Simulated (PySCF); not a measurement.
[Re(CH3)6]+ at several levels of theory

Computed with PySCF 2.14.0 (density fitting, no spin-orbit coupling) at the geometry relaxed with PBE:

```xyz
25
[Re(CH3)6]+ (singlet; a saddle point, relaxed within its symmetry)
Re    0.0000    0.0000    0.2401
C     1.8109   -0.1174    1.2441
H     2.4868    0.7467    1.0907
H     1.4215   -0.0921    2.2910
H     2.3696   -1.0615    1.0907
C    -0.8038    1.6270    1.2441
H    -1.8900    1.7803    1.0907
H    -0.6310    1.2771    2.2910
H    -0.2655    2.5828    1.0907
C    -1.0071   -1.5096    1.2441
H    -0.5967   -2.5269    1.0907
H    -0.7905   -1.1850    2.2910
H    -2.1040   -1.5214    1.0907
C     1.5091   -0.0978   -1.3348
H     1.1465   -0.0743   -2.3737
H     2.1777    0.7672   -1.1515
H     2.0605   -1.0419   -1.1515
C    -0.6698    1.3558   -1.3348
H    -0.5089    1.0301   -2.3737
H    -1.7533    1.5024   -1.1515
H    -0.1279    2.3054   -1.1515
C    -0.8392   -1.2580   -1.3348
H    -0.6376   -0.9558   -2.3737
H    -0.4244   -2.2696   -1.1515
H    -1.9326   -1.2635   -1.1515
```

| level | basis | state | HOMO (eV) | gap (eV) | charge on Re1 (e) | dipole about the centre of mass (D) | largest force component (eV/Å) |
| --- | --- | --- | --- | --- | --- | --- | --- |
| PBE | Re def2-SVP with ECP60, C def2-SVP, H def2-SVP | singlet | -11.35 | 3.18 | 0.00 | 1.09 | 0.02 |
| BP86 | the same | singlet | -11.42 | 3.17 | 0.03 | 1.08 | 0.05 |
| B3LYP | the same | singlet | -12.32 | 4.77 | 0.14 | 0.98 | 0.29 |
| BLYP | the same | singlet | -11.18 | 3.17 | 0.01 | 1.04 | 0.33 |
| HF | the same | singlet | -15.16 | 11.53 | 0.62 | 0.51 | 0.74 |

Charges are Mulliken's, which hang on the basis. The relaxation used the grid (50, 194), these runs (75, 302) or, all-electron (x2c bases, spin-free X2C Hamiltonian), (99, 590).

Task: What does PBE with Re def2-TZVP with ECP60, C def2-TZVP, H def2-TZVP give here?

Result: state singlet, HOMO (eV) -11.35, gap (eV) 3.13, charge on Re1 (e) 0.41, dipole about the centre of mass (D) 1.11, largest force component (eV/Å) 0.32. Time: 60 s on 4 threads of Arm Neoverse V2, with other jobs on the host, from free ions and atoms.

In the first row's basis the gap widens with exact exchange: 3.2 eV for BP86, BLYP, PBE (none); 4.8 eV for B3LYP (a fixed share); 11.5 eV for Hartree–Fock (rising or full at long range).
